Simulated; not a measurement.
Gas-phase electronic energies from the program, PBE0-D4/def2-TZVP geometries. CCSD(T)/CBS adds triple-zeta CCSD(T) − MP2 to the extrapolated MP2 energy (def2 sets, frozen cores). This one scheme is used for every species. Functionals use def2-TZVPP. HSE06 is defined as in plane-wave codes. For Ge outer-core shells are correlated without core-valence functions, which leaves a few kJ/mol of doubt a bond. Scalar relativity is left out up to krypton. One conformer a species, not always the lowest.

`[BH2][GeH]([CH3])[SiH3]` + NH₃ → `[CH3][GeH]([NH2])[SiH3]` + BH₃  (cleavage of the Ge–B bond)

```csv
level,ΔE (kJ/mol),difference from CCSD(T)/CBS
r2SCAN-D4,5.2,2.6
B97M-V,3.4,0.8
r2SCAN0-D4,3.5,0.9
HSE06-D4,8.2,5.6
CAM-B3LYP-D4,-5.1,-7.7
B2PLYP,-4.0,-6.6
PBE,12.6,10.0
BLYP,1.9,-0.7
BHLYP,-7.1,-9.7
LC-ωPBE,1.3,-1.3
HF/def2-SVP,-14.9,-17.5
HF/def2-TZVPP,-19.3,-21.9
CCSD/def2-TZVPP,-3.1,-5.7
SCS-MP2/def2-QZVPP,-8.4,-11.0
HF/CBS(def2),-19.9,-22.5
MP2/CBS(def2),-1.2,-3.8
CCSD(T)/CBS,2.6,0
```

(1) What do rigid-rotor, harmonic-oscillator terms from PBE0-D4/def2-TZVP frequencies (298.15 K, 1 bar) make of the CCSD(T)/CBS value? (An estimate is asked.)

Largest T1 diagnostic among the species: 0.012.

Results:

(1) The calculation gave: ΔZPE = -6.6 kJ/mol, ΔH = -4.6 kJ/mol, ΔS = -10 J/(mol·K), ΔG = -1.5 kJ/mol.

From PBE to PBE0 (25 % exact exchange), in def2-TZVPP and without D4, ΔE moves by −4.4 kJ/mol. Leaving LDA and LC-ωPBE aside and taking each functional with its dispersion term where it has one, the values, not all of them listed here, spread over 18.9 kJ/mol, from BHLYP-D4 to PBE-D4. LDA lies +3.9 kJ/mol from PBE without D4. In def2-TZVPP, CCSD(T) changes the Hartree–Fock value by +17.5 kJ/mol (the triples alone add +1.4 kJ/mol) and MP2 changes it by +13.7 kJ/mol.

CCSD(T)/CBS has its own doubt, a few kJ/mol and more with outer-core shells, so smaller differences from it don't rank the levels.

Wall times of runs on species here (4 to 13 atoms): HSE06-D4/def2-TZVPP single point, 0.45 s on 2 threads; r2SCAN0-D4/def2-TZVPP single point (4 runs), 0.7 to 8 s each on 2 to 4 threads; B97M-V/def2-TZVPP single point (4 runs), 1.1 to 14 s each on 2 to 4 threads; PBE0-D4/def2-TZVP vibrational analysis (4 runs), 3.5 s to 3.4 min each on 2 to 4 threads. They ran on various AMD EPYC, Arm Neoverse and Intel Xeon processors (where recorded). Some hosts were shared, so the times are rough. The program was a development build.
